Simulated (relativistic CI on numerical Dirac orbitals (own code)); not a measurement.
Bk LXII: q coefficients and field-shift factors

Calculated at this level of theory: Dirac-Coulomb-Breit CI, orbitals from a KLI potential per configuration, derivatives by finite differences, unscaled Slater integrals, QED left out (own radial code, finite nucleus).

Configurations in the expansion (outside the closed core [Ar] 3d10): 4s²4p⁶, 4s²4p⁵4d, 4s²4p⁵4f, 4s4p⁶4d, 4s4p⁶4f, 4p⁶4d², 4p⁵4d³, 4p⁵4d²4f. Double excitations out of closed p, d and f shells are left out; levels of such configurations are missing from the list, as are those of other unlisted configurations, and high levels can miss mixing partners.

With x = (α/α₀)² − 1 an excitation energy changes as ω = ω₀ + qx; K = 2q/ω₀ is the relative enhancement. Terms are leading LS components, so labels can repeat. The field-shift factor is F = δν/δ⟨r²⟩ for the transition from the lowest level.

Lowest level 4s²4p⁶ ¹S0.

```csv
Level,ω₀ (cm⁻¹),q (cm⁻¹),F (GHz/fm²)
4s²4p⁵4d ³P°0,1883064,147900,84.9
4s²4p⁵4d ³P°1,1953569,162600,87.7
4s²4p⁵4d ³F°3,1973296,148900,80.6
4s²4p⁵4d ³D°2,1991739,150300,85.3
4s²4p⁵4d ³F°4,2576016,822100,144
4s²4p⁵4d ¹D°2,2606915,823500,152
4s²4p⁵4d ³D°3,2670296,822900,155
4s²4p⁵4d ¹P°1,2881442,849200,134
4s²4p⁵4f ³D1,4866178,874600,91.2
4s²4p⁵4f ³D2,4936775,873700,183
4s²4p⁵4f ³G4,4938296,839200,286
4s²4p⁵4f ³F3,4978599,843600,280
4s²4p⁵4f ³G5,5107044,1.024e+06,309
4s²4p⁵4f ¹F3,5143356,1.039e+06,255
4s²4p⁵4f ³F4,5188833,1.028e+06,311
4s²4p⁵4f ¹D2,5197488,1.029e+06,272
4s²4p⁵4d ³F°2,5206705,4.884e+06,-3130
4s²4p⁵4d ³D°1,5438355,4.871e+06,-3100
4s²4p⁵4d ³P°2,5863090,5.564e+06,-3050
4s²4p⁵4d ³F°3,5893653,5.563e+06,-3060
4s4p⁶4d ³D1,6775882,5.258e+06,-23300
4s4p⁶4d ³D2,6813509,5.283e+06,-23400
4s4p⁶4d ³D3,7399381,5.951e+06,-23000
```

At this charge energies of transitions that change n are usually good to better than 1 %, and those within a shell (Δn = 0) to a few per cent.

Q: Which transition from the lowest level has the largest |K|?

A: 4s²4p⁵4d ³P°2 at 5863090 cm⁻¹, K = 1.9.
